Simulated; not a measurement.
Candidate structures and what became of them. [SH2]+. Multiplicity 2 throughout.

The numbers are results of PBE/cc-pVDZ, unrestricted as run, not measurements.

```
      start                                                                       first stationary point        final structure  point group  ΔE (kcal/mol)
-  --------  -------------------------------------------------------------------------------------------  ---------------------  -----------  -------------
A  bent 120                                                                                      minimum  same bonds, bent, 93°          C2v            0.0
B   bent 90                                                                                      minimum  same bonds, bent, 93°          C2v            0.0
C    linear  saddle of order 2 (D∞h; linear; against the end: sorted bond angles differing by up to 87°)  same bonds, bent, 93°          C2v            0.0
D  bent 150                                                                                      minimum  same bonds, bent, 93°          C2v            0.0
```

A symmetric start tends to keep its symmetry and may stop on a saddle point; such points were followed down their imaginary modes. ΔE is the electronic energy of the final structure above the lowest one found. Bonds are judged by distance (1.2 times the sum of covalent radii, 1.32 for bridging hydrogen, 1.5 where pieces are held stiffly; atoms across a flat four-ring of two O, N, S or halogen bridges, and doubly bridged s-block atoms, are not joined). An optimiser finds the nearest stationary point, so a lower structure may exist.
C: Runs at its linear first point give bends that are not degenerate, as for one component of a Π or Δ state.
